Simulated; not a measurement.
Compare A (`B[CH2][Zn][CH3]`) with its isomer B (`C[B](C)[ZnH]`).

Calculated with an electronic-structure code (gas phase, PBE0-D4/def2-TZVP geometries, no zero-point term in ΔE). CBS: MP2 limit from def2 TZ/QZ plus the TZ coupled-cluster correction, frozen cores. Functionals use def2-TZVPP. B3LYP here is the variant with VWN-RPA as its local correlation; programs differ in this. Scalar relativity is left out up to krypton. One conformer a species, not always the lowest.

Task: Which is lower in electronic energy at CCSD(T)/CBS, and by how much? (An estimate is asked.)

Result: Computed: A, by 11.8 kcal/mol.

Task: Give E(B) − E(A) in kcal/mol with CCSD(T)/def2-TZVPP, CCSD/def2-TZVPP, MP2/def2-TZVPP, B3LYP-D4, B3LYP, HF/def2-TZVPP, PBE0-D4. (Estimate.)

Result: Computed: CCSD(T)/def2-TZVPP 11.8, CCSD/def2-TZVPP 11.1, MP2/def2-TZVPP 14.4, B3LYP-D4 8.9, B3LYP 9.5, HF/def2-TZVPP 8.4, PBE0-D4 8.9. None reverses the order clearly.

Largest T1 diagnostic: 0.013.

In def2-TZVPP, CCSD(T) changes the Hartree–Fock value by +3.5 kcal/mol (the triples alone add +0.8 kcal/mol) and MP2 by +6.1 kcal/mol.

Wall-clock times of runs on species here (11 atoms): PBE0-D4/def2-TZVPP single point (2 runs), 2.3 to 2.7 s each; PBE0-D4/def2-TZVP vibrational analysis, 2.2 min. They ran on 4 threads of Arm Neoverse V2 or Intel Xeon Platinum 8488C (where recorded). Some hosts were shared, so the times are rough. The program was a development build.
